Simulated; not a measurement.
All-electron atom: the berkelium ion Bk+ in [Rn] 5f9 7s1. Method: Dirac Kohn-Sham, PBE, spin-unpolarised, spherical densities, finite nucleus; open shells fill j = l - 1/2 first; Fermi nuclear charge, rms radius 5.82 fm (estimated from 0.836 A^(1/3) + 0.57 fm); computed with a radial shooting solver on a logarithmic mesh with Libxc functionals.

X-ray form factor f0, the Fourier transform of the density (f0(0) = 96):

sin(theta)/lambda (1/angstrom)  f0 (electrons)
0.05                                    94.751
0.1                                     91.499
0.15                                    87.166
0.2                                     82.422
0.25                                    77.651
0.3                                     73.088
0.4                                     65.021
0.5                                     58.416
0.6                                     52.958
0.8                                     44.368
1                                       37.893
1.25                                    31.653
1.5                                     26.639
2                                       19.330

Time and hardware: the calculation behind this took 0.15 s on one thread (processor not recorded).
